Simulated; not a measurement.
Results of a calculation; reference values are marked as such.
Es, 99 electrons, occupied as [Rn] 5f11 7s2 (the NIST ground configuration). Level of theory: non-relativistic Kohn-Sham, BLYP, spin-polarised, spherical densities, point nucleus; open shells are filled with parallel spins first (spin-orbit coupling, left out, can overturn this in heavy ions); relativity is left out, which matters for an element this heavy (a radial shooting solver on a logarithmic mesh with Libxc functionals).

Radial electron density D(r) = 4 pi r^2 rho(r):

| r (bohr) | D(r) (e/bohr) | spin D(r) |
|---|---|---|
| 0.0005084 | 2.062 | 4.98e-07 |
| 0.0007058 | 3.822 | 9.22e-07 |
| 0.0009797 | 6.976 | 0.00000168 |
| 0.00136 | 12.47 | 0.00000301 |
| 0.001888 | 21.64 | 0.00000521 |
| 0.0026 | 35.66 | 0.00000856 |
| 0.003609 | 56.32 | 0.0000134 |
| 0.005011 | 82.46 | 0.0000195 |
| 0.006956 | 109.0 | 0.0000256 |
| 0.009656 | 126.5 | 0.0000292 |
| 0.0134 | 127.4 | 0.0000261 |
| 0.01861 | 120.3 | -0.00000222 |
| 0.02583 | 132.0 | -0.000129 |
| 0.03586 | 169.2 | -0.000278 |
| 0.04938 | 186.2 | 0.00247 |
| 0.06855 | 165.0 | 0.0288 |
| 0.09516 | 172.6 | 0.155 |
| 0.1321 | 178.5 | 0.505 |
| 0.1834 | 130.5 | 0.932 |
| 0.2546 | 139.7 | 0.726 |
| 0.3534 | 104.1 | 0.00771 |
| 0.4906 | 49.21 | 0.872 |
| 0.681 | 49.97 | 3.05 |
| 0.9378 | 29.67 | 3.26 |
| 1.302 | 14.62 | 1.74 |
| 1.807 | 7.284 | 0.472 |
| 2.509 | 2.174 | 0.0502 |
| 3.483 | 0.7591 | 0.00298 |
| 4.835 | 0.4726 | -0.00231 |
| 6.711 | 0.1658 | -0.00296 |
| 9.316 | 0.02228 | -0.000726 |
| 12.93 | 0.0009300 | -0.0000478 |

D(r) has 5 maxima, at r = 0.0115, 0.0471, 0.117, 0.269, 0.639 bohr, and minima at 0.0194, 0.0767, 0.202, 0.523 bohr, inside which lie 1.90, 11.37, 31.32, 62.13 electrons.

The run behind this took 0.26 s (wall time) on one thread (processor not recorded).
